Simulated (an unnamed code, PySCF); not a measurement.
System: C₂HCl₂F₂ (charge 0, doublet). It need not be the lowest isomer of its formula. 
Structure (B3LYP-D3(BJ)/def2-TZVP (unnamed code) minimum search):
```xyz
7

C     -1.1571     0.0666    -0.3312
F     -1.7710    -0.8928    -1.0133
F     -1.6445     0.1743     0.8906
C      0.3170     0.1063    -0.4927
Cl     1.1054    -1.3186     0.3148
Cl     0.9658     1.6362     0.1317
H      0.5688     0.0311    -1.5443
```
Charge 0, spin multiplicity 2.

Dipole moments at this geometry, in debye (magnitudes).

| level | program | dipole (D) |
|---|---|---|
| PBE/def2-TZVPD | unnamed code | … |
| BLYP/def2-TZVPD | PySCF | 1.26 |
| revPBE/def2-TZVPD | unnamed code | 1.24 |
| r2SCAN/def2-TZVPD | unnamed code | 1.33 |
| B97M-V/def2-TZVPD | unnamed code | 1.31 |
| B3LYP/def2-TZVPD | unnamed code | 1.34 |
| PBE0/def2-TZVPD | unnamed code | 1.35 |
| M06-2X/def2-TZVPD | PySCF | 1.41 |
| HSE06/def2-TZVPD | unnamed code | 1.34 |
| CCSD(T)/aug-cc-pV(D+d)Z | unnamed code | … |

Problem. Fill in the missing entries.

Solution. 
- PBE/def2-TZVPD, dipole (D): 1.24
- CCSD(T)/aug-cc-pV(D+d)Z, dipole (D): 1.33
